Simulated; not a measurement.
**Relative stability**

The two ends of one reaction step of C2H7AlClF, closed shell (PBE0-D4/def2-TZVP).

A:

Al1  (-0.228, -0.243, 0.238)
C2  (1.493, 0.017, 1.105)
C3  (-0.498, -0.771, -1.614)
F4  (-1.555, -0.428, 1.262)
H5  (-1.955, 1.617, 0.960)
Cl6  (-1.164, 2.287, 0.189)
H7  (2.183, 0.582, 0.472)
H8  (1.972, -0.945, 1.317)
H9  (1.398, 0.547, 2.057)
H10  (0.160, -0.218, -2.292)
H11  (-0.275, -1.835, -1.753)
H12  (-1.529, -0.611, -1.941)
(Å)

B:

Al1  (-1.273, -0.156, 0.070)
C2  (1.294, 0.518, 1.155)
C3  (-0.483, -0.646, -1.619)
F4  (-1.518, -1.276, 1.258)
H5  (0.657, 1.304, 0.736)
Cl6  (-2.222, 1.691, 0.365)
H7  (1.974, 0.150, 0.390)
H8  (0.719, -0.314, 1.574)
H9  (1.855, 0.967, 1.974)
H10  (0.030, 0.202, -2.080)
H11  (0.228, -1.468, -1.507)
H12  (-1.259, -0.973, -2.317)
(Å)

Basis: def2-TZVPP; cores frozen in the correlated methods. B3LYP uses VWN-RPA correlation.

(1) Which structure is lower at CCSD(T), and by how much? (Judge from chemistry; the value comes from the calculation.)

No T1 diagnostic of these runs exceeds 0.010.

## Answers

(1) By the calculation: B, by 36.08 kcal/mol (electronic energy, against the other). By their contacts, A is C₂H₇AlClF ([CH3][Al]([CH3])([F])[ClH]) and B is a complex of CH₃AlClF ([CH3][Al]([F])[Cl]) + CH₄.

All methods give the same order:

| method | E(B) − E(A) (kcal/mol) |
| --- | --- |
| SPW92 | -31.95 |
| PBE-D4 | -34.42 |
| BLYP-D4 | -35.68 |
| r2SCAN-D4 | -36.77 |
| B97M-V | -37.39 |
| PBE0-D4 | -35.72 |
| B3LYP-D4 | -36.60 |
| r2SCAN0-D4 | -37.31 |
| BHLYP-D4 | -38.16 |
| CAM-B3LYP-D4 | -36.29 |
| wB97X-V | -36.28 |
| wB97M-V | -35.83 |
| B2PLYP | -36.90 |
| PBE-QIDH | -36.76 |
| RPA on PBE | -34.75 |
| HF | -41.45 |
| MP2 | -36.84 |
| CCSD | -36.66 |
| CCSD(T) | -36.08 |

Labels in which every atom is bracketed show which atoms are joined, not bond orders.

For scale, one of the runs: CCSD(T)/def2-TZVPP, 275 basis functions, launched by `dft run in.yaml --threads 8 --pin off --events-out ev --progress --plain --max-ram 19148MiB`. The run took 95 s on 8 CPU threads of an Arm Neoverse V2 (shared host), with 7.4 GiB of host memory at its peak.
